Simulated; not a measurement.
```yaml
crystal:
  periodic: [false, false, false]
  atoms:
    - {symbol: O, position_ang: [3.216285, 0.336829, 1.230136]}
    - {symbol: B, position_ang: [2.530969, 0.535374, 0.052834]}
    - {symbol: O, position_ang: [3.112455, 1.169248, -1.021275]}
    - {symbol: C, position_ang: [0.967197, 0.134378, -0.015294]}
    - {symbol: C, position_ang: [0.642530, -1.123143, 0.820572]}
    - {symbol: C, position_ang: [-0.870656, -1.410242, 0.812731]}
    - {symbol: C, position_ang: [-1.343756, -1.632337, -0.635992]}
    - {symbol: C, position_ang: [-1.046411, -0.375762, -1.475445]}
    - {symbol: C, position_ang: [-1.800464, 0.823905, -0.872266]}
    - {symbol: C, position_ang: [-1.333756, 1.053027, 0.577017]}
    - {symbol: C, position_ang: [-1.624274, -0.208081, 1.411435]}
    - {symbol: C, position_ang: [0.179670, 1.330161, 0.586068]}
    - {symbol: C, position_ang: [0.467577, -0.093297, -1.458082]}
    - {symbol: H, position_ang: [4.141700, 0.782900, 1.070367]}
    - {symbol: H, position_ang: [4.059298, 1.437350, -0.682362]}
    - {symbol: H, position_ang: [1.010256, -0.981185, 1.862273]}
    - {symbol: H, position_ang: [1.196343, -2.000517, 0.407741]}
    - {symbol: H, position_ang: [-1.089938, -2.325978, 1.419773]}
    - {symbol: H, position_ang: [-2.439071, -1.858356, -0.654065]}
    - {symbol: H, position_ang: [-0.820322, -2.514857, -1.075143]}
    - {symbol: H, position_ang: [-1.393432, -0.541415, -2.527717]}
    - {symbol: H, position_ang: [-1.608508, 1.738941, -1.481318]}
    - {symbol: H, position_ang: [-2.902894, 0.638206, -0.896371]}
    - {symbol: H, position_ang: [-1.887255, 1.924901, 1.013729]}
    - {symbol: H, position_ang: [-1.302810, -0.045859, 2.467519]}
    - {symbol: H, position_ang: [-2.723542, -0.411958, 1.429806]}
    - {symbol: H, position_ang: [0.531901, 1.516169, 1.628258]}
    - {symbol: H, position_ang: [0.403960, 2.253000, -0.000619]}
    - {symbol: H, position_ang: [0.708411, 0.798823, -2.079833]}
    - {symbol: H, position_ang: [1.018497, -0.950214, -1.914480]}
basis:
  gaussian: {orbitals: def2-TZVP, initial_orbitals: start.molden}
total_charge: -1
magnetization: {spin_polarized: true, initial_magnetization: 1}
hamiltonian: {xc: pbe0, dispersion: d4}
scf: {omitted_lower_state_checks: [starts]}
output: {orbitals: {seedname: orbitals}}
```

The file start.molden holds the orbitals of an earlier run on this structure, at another level or in another basis.

```sh
$ dft run in.yaml --threads 4 --pin off --events-out ev --progress --plain --max-ram 6963MiB
```

Does this run fit into the memory that it is given?

No. It has 505 basis functions, and the program plans for 8 GiB where 7 GiB are given.

Run time: the PBE0-D4/def2-TZVP single point behind this (30 atoms in its input) lasted 29 s of wall time on 4 threads of Intel Xeon at 2.5 GHz. The host was shared with other jobs. The program was a development build.
